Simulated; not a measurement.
Reactions of CH6FGeNO (`N[CH2][GeH]([OH])[F]`).

Isolated molecules relaxed with PBE0-D4/def2-TZVP; ΔE leaves out vibrations. CCSD(T)/CBS adds triple-zeta CCSD(T) − MP2 to the extrapolated MP2 energy (def2 sets, frozen cores). This one scheme is used for every species. Triplets are unrestricted, without spin–orbit coupling. For Ge outer-core shells are correlated without core-valence functions, which leaves a few kJ/mol of doubt a bond. Scalar relativity is left out up to krypton. Each species was taken in one conformer, which may not be the lowest.

(1) Order these by ΔE at CCSD(T)/CBS, lowest first. (Estimate.)
A. `N[CH2][GeH]([OH])[F]` + HCl → `[OH][GeH]([F])[CH2]Cl` + NH₃
B. `N[CH2][GeH]([OH])[F]` + H₂ → `N[CH2][GeH2][OH]` + H–F
C. `N[CH2][GeH]([OH])[F]` + `N=CS` → `NC/N=C/S` + `[OH][GeH2][F]`
D. `N[CH2][GeH]([OH])[F]` + H₂S → `[OH][GeH]([F])[SH]` + CH₃NH₂
E. `N[CH2][GeH]([OH])[F]` → `[CH2]` (triplet) + `[NH2][GeH]([OH])[F]`
F. `N[CH2][GeH]([OH])[F]` + `[SiH3]S` → `[OH][GeH]([F])[S][SiH3]` + CH₃NH₂
G. `N[CH2][GeH]([OH])[F]` + H–F → `[OH][GeH]([F])[F]` + CH₃NH₂

Largest T1 diagnostic: 0.014, for `N=CS`.

Results:

(1) G (-81.6 kJ/mol), F (-71.6 kJ/mol), D (-62.8 kJ/mol), A (-15.1 kJ/mol), C (+28.7 kJ/mol), B (+58.0 kJ/mol), E (+355.0 kJ/mol).

Wall times of runs on species here (2 to 11 atoms): PBE0-D4/def2-TZVP relaxation (18 runs), 0.15 s to 1.8 min each; PBE0-D4/def2-TZVP vibrational analysis (14 runs), 0.15 s to 2.6 min each. They ran on 2 to 4 threads of various AMD EPYC and Arm Neoverse processors (where recorded). Some hosts were shared, and the program was a development build.
